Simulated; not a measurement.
Reactions of `N[CH2][InH][NH2]`.

Isolated molecules relaxed with PBE0-D4/def2-TZVP; ΔE leaves out vibrations. CBS: MP2 limit from def2 TZ/QZ plus the TZ coupled-cluster correction, frozen cores. This one scheme is used for every species, atoms too. Functionals use def2-TZVPP. Open shells (•) are unrestricted, without spin–orbit coupling. Spin–orbit coupling would lower the free atoms: a little for C; strongly for In. def2 core potentials past Kr. For In outer-core shells are correlated without core-valence functions, so the limit isn't a true one: a few kJ/mol of doubt a bond, and 10 to 20 or more in all where bonds break to atoms. Each species was taken in one conformer, which may not be the lowest.

```csv
reaction,ωB97M-V (kJ/mol),CCSD/CBS(def2) (kJ/mol),PBE0-D4 (kJ/mol)
`N[CH2][InH][NH2]` + CH₃SH → `NCCS` + `[NH2][InH2]`,-17,-12,-15
`N[CH2][InH][NH2]` + H₂O → `[NH2][InH][OH]` + CH₃NH₂,-68,-71,-62
`N[CH2][InH][NH2]` + H₂ → `N[CH2][InH2]` + NH₃,-7,-4,-7
`N[CH2][InH][NH2]` → C• + 7 H• + In• + 2 N•,3463,3402,3437
`N[CH2][InH][NH2]` → `[CH2]N`• + `[NH2][InH]`•,219,222,207
```

Give the CCSD(T)/CBS values in the same order. (Estimate.)

The calculation gave: -11, -68, 3, 3458, 232 kJ/mol.

Largest T1 diagnostic: 0.019, for `[NH2][InH]`•.

Wall times of runs on species here (2 to 11 atoms): PBE0-D4/def2-TZVPP single point (12 runs), 0.05 to 3.3 s each; PBE0-D4/def2-TZVP vibrational analysis (11 runs), 0.15 s to 2.5 min each. They ran on 2 to 4 threads of various AMD EPYC, Arm Neoverse and Intel Xeon processors (where recorded). Some hosts were shared with other jobs. The program was a development build.
